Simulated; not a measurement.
Values are calculated unless marked as measured or tabulated.
Rn V, configuration [Hg] 6p2 (the NIST ground configuration). Level of theory: scalar-relativistic Kohn-Sham, LDA (Slater exchange, Perdew-Wang correlation), spin-polarised, spherical densities, finite nucleus; open shells are filled with parallel spins first (spin-orbit coupling, left out, can overturn this in heavy ions); Fermi nuclear charge, rms radius 5.6915 fm (a radial shooting solver on a logarithmic mesh with Libxc functionals).

Normalised radial functions P(r) = r R(r), r in bohr:

| r | 6s up | 6s down |
|---|---|---|
| 0.00299 | 0.0928 | 0.0939 |
| 0.004642 | 0.1074 | 0.1087 |
| 0.007265 | 0.1072 | 0.1085 |
| 0.01128 | 0.0753 | 0.0762 |
| 0.01766 | -0.0046 | -0.0046 |
| 0.02742 | -0.1139 | -0.1153 |
| 0.04291 | -0.1658 | -0.1677 |
| 0.06663 | -0.0295 | -0.0298 |
| 0.1043 | 0.2129 | 0.2155 |
| 0.1619 | 0.1046 | 0.1057 |
| 0.2534 | -0.3095 | -0.3132 |
| 0.3935 | -0.0350 | -0.0350 |
| 0.6159 | 0.4973 | 0.5028 |
| 0.9564 | -0.1378 | -0.1424 |
| 1.497 | -0.9002 | -0.9054 |
| 2.324 | -0.5892 | -0.5820 |
| 3.638 | -0.1023 | -0.1024 |
| 5.648 | -0.0034 | -0.0036 |

6s up: eigenvalue -62.947 eV, 5 radial nodes at r = 0.0173, 0.0702, 0.181, 0.402, 0.902 bohr, <r> = 1.74 bohr, 90 % of the charge inside 2.47 bohr. 6s down: eigenvalue -61.516 eV, 5 radial nodes at r = 0.0173, 0.0702, 0.181, 0.402, 0.901 bohr, <r> = 1.74 bohr, 90 % of the charge inside 2.46 bohr.

Timing: the calculation behind this took 0.36 s (wall time) on one thread (processor not recorded).
